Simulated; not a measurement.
`[BH2][GeH2][Cl]` + `CC(C)(C)O` → `[CH3][GeH2][Cl]` + `BC(C)(C)O`  (formal exchange of groups at a Ge–B bond)

Isolated molecules relaxed with PBE0-D4/def2-TZVP; ΔE leaves out vibrations. CBS: MP2 limit from def2 TZ/QZ plus the TZ coupled-cluster correction, frozen cores. Functionals use def2-TZVPP. For Ge outer-core shells are correlated without core-valence functions, which leaves a few kJ/mol of doubt a bond. Scalar relativity is left out up to krypton. Each species was taken in one conformer, which may not be the lowest. Close contacts that the SMILES don't draw, and that count in the energies: O···B 1.66 Å in `BC(C)(C)O`.

`[BH2][GeH2][Cl]`:

```xyz
7

B     0.932    0.722   -0.515
Ge   -0.608   -0.450    0.172
Cl   -0.523   -0.663    2.328
H     1.018    0.927   -1.689
H     1.733    1.196    0.228
H    -1.992    0.151   -0.133
H    -0.561   -1.883   -0.390
```

`CC(C)(C)O`:

Z-matrix (Å, degrees):
```
C
C 1 1.523
H 1 1.093 2 111.3
H 1 1.092 2 110.2 3 120.5
H 1 1.095 2 110.7 3 -119.7
C 2 1.517 1 110.8 3 -61.9
C 2 1.523 1 110.7 3 61.4
O 2 1.426 1 109.7 3 -177.5
H 6 1.092 2 110.2 1 -178.1
H 6 1.092 2 110.2 1 -58.7
H 6 1.092 2 110.8 1 61.6
H 7 1.093 2 111.3 1 -61.3
H 7 1.092 2 110.2 1 178.2
H 7 1.095 2 110.7 1 58.4
H 8 0.961 2 108.1 1 -60.8
```

`[CH3][GeH2][Cl]`:

Cartesian coordinates in Å:
```
C 0.686 -0.125 0.805
Ge -0.617 -0.066 -0.630
Cl -0.499 1.896 -1.536
H 0.460 0.645 1.542
H 1.685 0.047 0.405
H 0.661 -1.102 1.291
H -2.061 -0.220 -0.128
H -0.316 -1.074 -1.749
```

`BC(C)(C)O`:

Z-matrix (Å, degrees):
```
B
O 1 1.664
C 1 1.555 2 56.6
H 1 1.196 2 109.9 3 -113.5
H 1 1.201 2 110.2 3 111.5
H 2 0.964 1 107.8 3 -100.9
C 3 1.499 1 121.9 2 100.1
C 3 1.498 1 121.5 2 -96.5
H 7 1.093 3 108.8 1 98.2
H 7 1.093 3 111.7 1 -19.5
H 7 1.096 3 112.2 1 -142.9
H 8 1.090 3 111.0 1 23.2
H 8 1.095 3 112.1 1 145.5
H 8 1.093 3 108.7 1 -95.1
```

| level | ΔE (kcal/mol) |
| --- | --- |
| r2SCAN | -13.0 |
| PBE0 | -12.3 |

**Question.** What does CCSD(T)/CBS give? (Estimate.)

**Answer.** The program gave: -10.1 kcal/mol. The listed levels differ from it by -2.9, -2.2 kcal/mol.

Largest T1 diagnostic among the species: 0.011.

Leaving LDA and LC-ωPBE aside and taking each functional with its dispersion term where it has one, the values, not all of them listed here, spread over 5.7 kcal/mol, from PBE-D4 to BHLYP-D4. LDA lies −2.5 kcal/mol from PBE without D4. From BLYP to BHLYP (50 % exact exchange), in def2-TZVPP and without D4, ΔE moves by +3.5 kcal/mol. In def2-TZVPP, CCSD(T) changes the Hartree–Fock value by −7.8 kcal/mol (the triples alone add −1.5 kcal/mol) and MP2 changes it by −9.9 kcal/mol.

CCSD(T)/CBS has its own doubt, a few kJ/mol and more with outer-core shells, so smaller differences from it don't rank the levels.

Wall times of runs on species here (7 to 15 atoms): PBE-D4/def2-TZVPP single point (4 runs), 1.2 to 4.4 s each; LC-wPBE/def2-TZVPP single point (3 runs), 1.1 to 4.4 s each; BHLYP-D4/def2-TZVPP single point (4 runs), 1.2 to 5.5 s each; PBE0-D4/def2-TZVP relaxation (4 runs), 11 to 26 s each; CCSD(T)/def2-TZVPP single point (4 runs), 52 s to 17 min each; PBE0-D4/def2-TZVP vibrational analysis (3 runs), 76 s to 1.7 min each. They ran on 2 to 4 threads of AMD EPYC 9R45 or Arm Neoverse V1 (where recorded). Some hosts were shared with other jobs. The program was a development build.
